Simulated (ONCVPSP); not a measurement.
## An odd input for ONCVPSP 4.0.1 (U (Z = 92))

Command:

```bash
oncvpspr.x < U.dat > U.out
```

Input:

```
# ATOM AND REFERENCE CONFIGURATION
# atsym  z   nc   nv     iexc    psfile
  U 92.00   13    6  -116133      upf
#
#   n    l    f
    1    0    2.00
    2    0    2.00
    2    1    6.00
    3    0    2.00
    3    1    6.00
    3    2   10.00
    4    0    2.00
    4    1    6.00
    4    2   10.00
    4    3   14.00
    5    0    2.00
    5    1    6.00
    5    2   10.00
    5    3    3.00
    6    0    2.00
    6    1    6.00
    6    2    1.00
    7    0    1.75
    7    1    0.25
#
# PSEUDOPOTENTIAL AND OPTIMIZATION
# lmax
    3
#
#   l,   rc,      ep,       ncon, nbas, qcut
    0    2.70    0.00    3    6    3.60
    1    7.00    0.00    3    7    6.50
    2    3.00    0.00    4    7    2.80
    3    1.80    0.00    4    9   10.60
#
# LOCAL POTENTIAL
# lloc, lpopt,  rc(5),   dvloc0
    4    5    1.65    1.00
#
# VANDERBILT-KLEINMAN-BYLANDER PROJECTORs
# l, nproj, debl
    0    2    1.60
    1    2    2.40
    2    2    2.30
    3    2    0.90
#
# MODEL CORE CHARGE
# icmod, fcfact, rcfact
    0    0.00    0.00
#
# LOG DERIVATIVE ANALYSIS
# epsh1, epsh2, depsh
   -3.00    5.00    0.02
#
# OUTPUT GRID
# rlmax, drl
    6.00    0.01
#
# TEST CONFIGURATIONS
# ncnf
    4
# nvcnf
#   n    l    f
    6
    5    3    3.00
    6    0    2.00
    6    1    6.00
    6    2    1.00
    7    0    2.00
    7    1    0.00
#
    6
    5    3    3.00
    6    0    2.00
    6    1    6.00
    6    2    1.00
    7    0    1.00
    7    1    0.00
#
    6
    5    3    3.00
    6    0    2.00
    6    1    6.00
    6    2    1.00
    7    0    0.00
    7    1    0.00
#
    6
    5    3    3.00
    6    0    2.00
    6    1    6.00
    6    2    1.50
    7    0    1.50
    7    1    0.00
#
```

This is an input that runs to its end, with one change: rc of l = 1 set to 7.00 bohr. The unchanged file is no sound one. Note: no bound ghost flagged; GHOST(+) flagged for s at 18.0 eV, p3/2 at 110.1 eV.

Q: How does the run end?

A: The program refuses the input: "test_data: must have rlmax>rcmax".

```
ONCVPSP  (Optimized Norm-Conservinng Vanderbilt PSeudopotential)
relativistic version 4.0.1

test_data: must have rlmax>rcmax
ERROR: test_data found   1 ERROR; stopping
```
